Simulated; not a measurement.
Results of a calculation; reference values are marked as such.
Bk XLVI, 52 electrons, occupied as [Kr] 4d10 4f6.

Level of theory: scalar-relativistic Kohn-Sham, PBE, spin-polarised, spherical densities, finite nucleus; open shells are filled with parallel spins first (spin-orbit coupling, left out, can overturn this in heavy ions); Fermi nuclear charge, rms radius 5.82 fm (estimated from 0.836 A^(1/3) + 0.57 fm) (a radial shooting solver on a logarithmic mesh with Libxc functionals).

Energy parts (eV):
| part | energy |
|---|---|
| total | -838013.16 |
| kinetic | 1014166.54 |
| electron-nucleus | -2040374.84 |
| Hartree | 200190.43 |
| exchange-correlation | -11995.30 |

Orbitals (lengths in bohr, moments of r in powers of bohr):
orbital	occ.	eigenvalue (eV)	<r^4>	<1/r>	<r^2>	<r>
1s up	1	-133996.1	1.471e-07	135.3	0.0002247	0.01260
1s down	1	-133996.1	1.471e-07	135.3	0.0002247	0.01260
2s up	1	-27135.62	0.00001958	31.93	0.003331	0.05284
2s down	1	-27135.23	0.00001958	31.93	0.003331	0.05283
2p up	3	-22469.51	0.00001884	25.86	0.003067	0.04998
2p down	3	-22469.14	0.00001883	25.86	0.003067	0.04998
3s up	1	-8374.110	0.0006764	11.76	0.02120	0.1360
3s down	1	-8363.832	0.0006742	11.77	0.02116	0.1359
3p up	3	-7090.367	0.0008333	10.07	0.02314	0.1412
3p down	3	-7079.228	0.0008301	10.09	0.02309	0.1410
3d up	5	-6072.586	0.0006416	9.281	0.01929	0.1286
3d down	5	-6063.947	0.0006380	9.293	0.01924	0.1285
4s up	1	-3458.143	0.01144	5.376	0.09024	0.2831
4s down	1	-3443.670	0.01149	5.364	0.09046	0.2834
4p up	3	-3014.879	0.01524	4.728	0.1036	0.3024
4p down	3	-3001.706	0.01533	4.716	0.1039	0.3029
4d up	5	-2617.275	0.01679	4.344	0.1067	0.3053
4d down	5	-2604.111	0.01694	4.331	0.1071	0.3060
4f up	6	-2239.331	0.01353	4.062	0.09216	0.2846
4f down	0	-2223.431	0.01374	4.053	0.09278	0.2855
5s up	0	-1848.641	0.1122	2.898	0.2893	0.5092
5s down	0	-1842.220	0.1132	2.889	0.2905	0.5104
5p up	0	-1664.488	0.1481	2.619	0.3316	0.5443
5p down	0	-1658.872	0.1494	2.611	0.3331	0.5455

The highest occupied level is 4f up at -2239.3 eV. The spin density at the nucleus is -165.6 e/bohr^3 (1s 0.4, 2s -39.5, 3s -376.8, 4s 250.3). Spin moment in Bohr magnetons: 6. For comparison, the ionisation energy in NIST's Atomic Spectra Database is 2240 eV (theoretical). In exact Kohn-Sham theory the highest level is minus the ionisation energy, but local and semilocal functionals leave it too shallow, through self-interaction and a potential that decays too fast; potentials with the right tail come closer.

Run time: the run behind this took 0.21 s (wall time) on one thread (processor not recorded).
